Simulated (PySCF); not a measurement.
C2H5F2NSi, SMILES [SiH](F)(/C=N/C)F. Atoms are numbered in the order given.

```xyz
11

C     -3.0417    -0.4368     0.1602
N     -1.7287    -0.1646    -0.3634
C     -0.7273    -0.1804     0.4296
Si     0.9364     0.1849    -0.3347
F      1.9416    -1.0507    -0.0493
F      1.5949     1.4677     0.3996
H     -3.0604    -0.6431     1.2498
H     -3.4712    -1.2956    -0.3824
H     -3.6989     0.4207    -0.0613
H     -0.8486    -0.4005     1.5184
H      0.8571     0.4331    -1.7863
```

The structure is a stationary point at r2SCAN-D4/def2-SVP. The structure was generated by enumeration; whether it is a known compound was not checked. One conformer was computed; it need not be the lowest.

The numbers are results of B3LYP/def2-TZVP (PySCF), not measurements.

ESP charges are fitted to the potential on shells at 1.4 to 2.0 van der Waals radii. Atomic charges (e):

| atom | IAO | ESP fit | Löwdin | Mulliken | meta-Löwdin |
|---|---|---|---|---|---|
| C1 | -0.29 | -0.17 | -0.33 | -0.21 | -0.22 |
| N2 | -0.23 | -0.38 | 0.09 | -0.17 | -0.20 |
| C3 | -0.31 | 0.16 | -0.33 | -0.18 | -0.24 |
| Si4 | 1.51 | 0.59 | 0.14 | 0.83 | 1.34 |
| F5 | -0.53 | -0.26 | 0.00 | -0.32 | -0.50 |
| F6 | -0.53 | -0.26 | 0.00 | -0.32 | -0.50 |
| H7 | 0.11 | 0.07 | 0.10 | 0.09 | 0.09 |
| H8 | 0.16 | 0.13 | 0.12 | 0.13 | 0.13 |
| H9 | 0.16 | 0.13 | 0.12 | 0.13 | 0.13 |
| H10 | 0.11 | 0.06 | 0.11 | 0.09 | 0.09 |
| H11 | -0.16 | -0.06 | -0.04 | -0.06 | -0.12 |

Computed Mayer and Wiberg (Löwdin basis) orders of the bonds:
```csv
bond,Mayer,Wiberg
C1–N2,0.94,1.40
N2–C3,1.86,2.28
C3–Si4,0.95,1.09
Si4–F5,1.09,1.70
Si4–F6,1.09,1.70
C1–H7,0.96,0.91
C1–H8,0.96,0.91
C1–H9,0.96,0.91
C3–H10,0.92,0.86
Si4–H11,0.95,0.92
```
